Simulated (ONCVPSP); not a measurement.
Logarithmic derivatives: Ag, ONCV

silver (Ag), optimised norm-conserving Vanderbilt (ONCV), made with ONCVPSP 4.0.1 (PBE, scalar-relativistic). Core [Ar] 3d10, reference 4s2 4p6 4d10 5p1. Waves: 4s: rc 1.05 bohr, ncon 4, nbas 8, qcut 7.3 1/bohr, 3 projectors, debl 0.9 Ha; 4p+5p: rc 1.35 bohr, ncon 4, nbas 8, qcut 12.9 1/bohr, 3 projectors, debl 3.1 Ha; 4d: rc 2.00 bohr, ncon 4, nbas 8, qcut 6.5 1/bohr, 2 projectors, debl 3.3 Ha; f scattering state at 0.06 Ha: rc 2.00 bohr, ncon 4, nbas 8, qcut 5.9 1/bohr, 1 projector. Local part: polynomial inside 0.90 bohr (lpopt 5, dvloc0 8.5 Ha). Core correction: polynomial model core, fcfact 0.3.

In the s channel the program set the typed energies aside and used -3.567, 0.250, 1.150 Ha.

The phase is arctan(r·R′/R) of the radial function R(r), unwrapped; energies in Ha, scanned from -5 to 5 Ha. A pole is an energy at which the radial function vanishes at the test radius. The pseudo phase is shifted by a multiple of π to meet the all-electron one at the reference energy, and phase errors are pseudo minus all-electron; the curves can meet again beyond the range given. Levels narrower than the energy grid can be missing from the lists of poles.

| channel | radius (bohr) | reference energy (Ha) | poles, all-electron | poles, pseudo | unbroken range about the reference energy with phases within 0.05 rad | phase error 1 Ha above the reference energy (rad) |
| --- | --- | --- | --- | --- | --- | --- |
| s | 1.07 | -3.57 | 0.52 | 0.52 | the whole range | -0.000 |
| p | 1.37 | -0.06 | -0.91 | -0.91 | the whole range | +0.000 |
| d | 2.04 | -0.35 | 0.02 | 0.02 | the whole range | +0.005 |
| f | 2.04 | 0.06 | 2.33 | 2.63 | below 1.9 | +0.036 |

Phases in the d channel:

```
E (Ha)  all-electron  pseudo
 -4.96         1.385   1.385
 -4.48         1.372   1.373
 -4.00         1.358   1.359
 -3.52         1.340   1.341
 -3.04         1.316   1.317
 -2.56         1.283   1.284
 -2.08         1.234   1.236
 -1.60         1.146   1.149
 -1.12         0.928   0.932
 -0.64        -0.228  -0.223
 -0.16        -1.444  -1.443
  0.32        -1.713  -1.710
  0.80        -1.905  -1.899
  1.28        -2.220  -2.207
  1.76        -3.060  -3.036
  2.24        -4.013  -4.008
  2.72        -4.357  -4.357
  3.20        -4.503  -4.503
  3.68        -4.585  -4.584
  4.16        -4.640  -4.638
  4.64        -4.683  -4.678
```

The ONCVPSP run behind this took 4.8 s of wall time on one thread (processor not recorded).
